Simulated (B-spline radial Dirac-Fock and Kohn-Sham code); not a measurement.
**Subshell cross sections of Pa⁺, photon energy 209 eV**

System: protactinium as Pa⁺, configuration [Rn] 5f2 7s2.

Input of the calculation (task.json; shells as n, l, electrons):

```json
{"items": [{
  "Z": 91,
  "q": 1,
  "cfg": [[1, 0, 2], [2, 0, 2], [2, 1, 6], [3, 0, 2], [3, 1, 6], [3, 2, 10], [4, 0, 2], [4, 1, 6], [4, 2, 10], [4, 3, 14], [5, 0, 2], [5, 1, 6], [5, 2, 10], [5, 3, 2], [6, 0, 2], [6, 1, 6], [7, 0, 2]],
  "A": 231,
  "rrms": 5.6995,
  "do": ["binding", "quiet", "photo"],
  "hv": [42.2, 62.6, 136.0, 144.0, 164.0, 195.0, 209.0, 210.0, 580.0, 854.0, 1050.0, 1690.0, 2130.0, 2760.0, 4730.0, 6300.0, 6310.0, 12500.0, 13700.0, 20400.0, 24700.0, 42400.0, 124000.0, 157000.0]
}]}
```

Command: `python xray_run.py task.json out`

Level of theory: a relativistic central-field model (Hartree-Slater potential of the initial state, Latter tail, multipole expansion of the photon field, Dirac-Fock thresholds); a radial B-spline solver. The asymmetry parameter β is from the dipole term alone. Kinetic energies are from the vacuum level. Open shells are spread statistically over j, without multiplet splitting.

The last column is dσ/dΩ = σ/(4π) · [1 + β P₂(cos θ)] at θ = 0° from the polarisation vector of linearly polarised light.

```csv
subshell,electrons,binding (eV),kinetic (eV),σ (kb),β,dσ/dΩ (kb/sr)
5d3/2,4,113.6,95.36,207,1.61,43.0
5d5/2,6,106.2,102.8,237,1.14,40.3
5f5/2,0.86,13.17,195.8,4.15,-0.52,0.158
5f7/2,1.14,12.56,196.4,6.23,-0.84,0.0815
6s,2,61.12,147.9,31.5,0.86,4.65
6p1/2,2,40.30,168.7,32.5,0.30,3.36
6p3/2,4,31.68,177.3,73.4,-0.19,4.75
7s,2,11.00,198.0,4.96,1.06,0.814
```

Branching ratios of the spin-orbit partners (statistical value in brackets): 5d 1.15 (1.50), 5f 1.50 (1.33), 6p 2.26 (2.00).

Run: 5.5 s of CPU time on 1 thread of Intel(R) Xeon(R) 6975P-C (shared host), peak memory 0.54 GiB.
